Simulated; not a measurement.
All-electron atom: Au in [Xe] 4f14 5d9.75 6s1.25 (fractional occupations, a model configuration). Calculated with a radial shooting solver on a logarithmic mesh with Libxc functionals: Dirac Kohn-Sham, BLYP, spin-unpolarised, spherical densities, point nucleus; open shells are shared between the two j in proportion to 2j + 1.

Spin-orbit splittings of the eigenvalues, e(l+1/2) - e(l-1/2), with zeta = 2 splitting/(2l+1) and mean radii in bohr:

[
 {"shell": "2p", "occ.": "6", "splitting (eV)": "1836", "zeta (eV)": "1224", "<r> j=l-1/2": "0.05798", "<r> j=l+1/2": "0.06653"},
 {"shell": "3p", "occ.": "6", "splitting (eV)": "405.2", "zeta (eV)": "270.2", "<r> j=l-1/2": "0.1736", "<r> j=l+1/2": "0.1893"},
 {"shell": "3d", "occ.": "10", "splitting (eV)": "87.08", "zeta (eV)": "34.83", "<r> j=l-1/2": "0.1648", "<r> j=l+1/2": "0.1696"},
 {"shell": "4p", "occ.": "6", "splitting (eV)": "97.22", "zeta (eV)": "64.81", "<r> j=l-1/2": "0.4094", "<r> j=l+1/2": "0.4435"},
 {"shell": "4d", "occ.": "10", "splitting (eV)": "18.10", "zeta (eV)": "7.239", "<r> j=l-1/2": "0.4520", "<r> j=l+1/2": "0.4632"},
 {"shell": "4f", "occ.": "14", "splitting (eV)": "3.812", "zeta (eV)": "1.089", "<r> j=l-1/2": "0.4953", "<r> j=l+1/2": "0.5023"},
 {"shell": "5p", "occ.": "6", "splitting (eV)": "16.57", "zeta (eV)": "11.05", "<r> j=l-1/2": "1.003", "<r> j=l+1/2": "1.102"},
 {"shell": "5d", "occ.": "9.75", "splitting (eV)": "1.548", "zeta (eV)": "0.6192", "<r> j=l-1/2": "1.562", "<r> j=l+1/2": "1.646"}
]

Timing: the calculation behind this took 0.18 s on one thread (processor not recorded).
